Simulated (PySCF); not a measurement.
PySCF input (CCSD(T)/cc-pVDZ):

```python
from pyscf import gto, scf, mp, cc as ccmod

mol = gto.M(
    atom='''
    Al   -0.00653357    0.01315504   -0.00794229
    F    -1.39024871   -0.84274989   -0.23757517
    F     0.07204872    1.54413220   -0.58607768
    O     1.32366063   -0.62215038    0.79430802
    H     1.35945132   -1.50625337    1.16166128
    ''',
    basis='cc-pvdz',
    charge=0,
    spin=0,
    verbose=4,
)

mf = scf.RHF(mol)
mf.conv_tol = 1e-10
mf.max_cycle = 100
mf.kernel()
mp2 = mp.MP2(mf, frozen=8).run()
cc = ccmod.CCSD(mf, frozen=8)
cc.max_cycle = 100
cc.kernel()
et = cc.ccsd_t()
print(f'E(CCSD(T)) = {cc.e_tot + et:.9f}')
```

End of the output:

```
Extra cycle  E= -516.448023018268  delta_E= -5e-12  |g|= 3e-06  |ddm|= 4.51e-06
converged SCF energy = -516.448023018268

******** <class 'pyscf.mp.mp2.RMP2'> ********
nocc = 12, nmo = 57
frozen orbitals 8
E(RMP2) = -517.071535674102  E_corr = -0.623512655834465
E(SCS-RMP2) = -517.048978539809  E_corr = -0.600955521540857
E_corr(same-spin) = -0.16991499860827
E_corr(oppo-spin) = -0.453597657226195

******** <class 'pyscf.cc.ccsd.CCSD'> ********
CC2 = 0
CCSD nocc = 12, nmo = 57
frozen orbitals 8
max_cycle = 100
direct = 0
conv_tol = 1e-07
conv_tol_normt = 1e-05
diis_space = 6
diis_start_cycle = 0
diis_start_energy_diff = 1e+09
Init t2, MP2 energy = -517.071535668058  E_corr(MP2) -0.623512649790734
Init E_corr(CCSD) = -0.62351264979277
cycle = 1  E_corr(CCSD) = -0.614804562997579  dE = 0.0087080868  norm(t1,t2) = 0.0627404
cycle = 2  E_corr(CCSD) = -0.628169669214746  dE = -0.0133651062  norm(t1,t2) = 0.0187695
cycle = 3  E_corr(CCSD) = -0.628129975999426  dE = 3.96932153e-05  norm(t1,t2) = 0.0113096
cycle = 4  E_corr(CCSD) = -0.630137451073019  dE = -0.00200747507  norm(t1,t2) = 0.00426742
cycle = 5  E_corr(CCSD) = -0.630136595879922  dE = 8.55193097e-07  norm(t1,t2) = 0.000720103
cycle = 6  E_corr(CCSD) = -0.630059644861493  dE = 7.69510184e-05  norm(t1,t2) = 0.000299732
cycle = 7  E_corr(CCSD) = -0.630051749914403  dE = 7.89494709e-06  norm(t1,t2) = 6.50474e-05
cycle = 8  E_corr(CCSD) = -0.630053904471885  dE = -2.15455748e-06  norm(t1,t2) = 2.79211e-05
cycle = 9  E_corr(CCSD) = -0.630055723175224  dE = -1.81870334e-06  norm(t1,t2) = 1.18668e-05
cycle = 10  E_corr(CCSD) = -0.630055498428856  dE = 2.24746368e-07  norm(t1,t2) = 3.67552e-06
cycle = 11  E_corr(CCSD) = -0.630055441256635  dE = 5.71722216e-08  norm(t1,t2) = 1.593e-06
CCSD converged
E(CCSD) = -517.0780784595244  E_corr = -0.6300554412566346
CCSD(T) correction = -0.0100033631117448
E(CCSD(T)) = -517.088081823
```
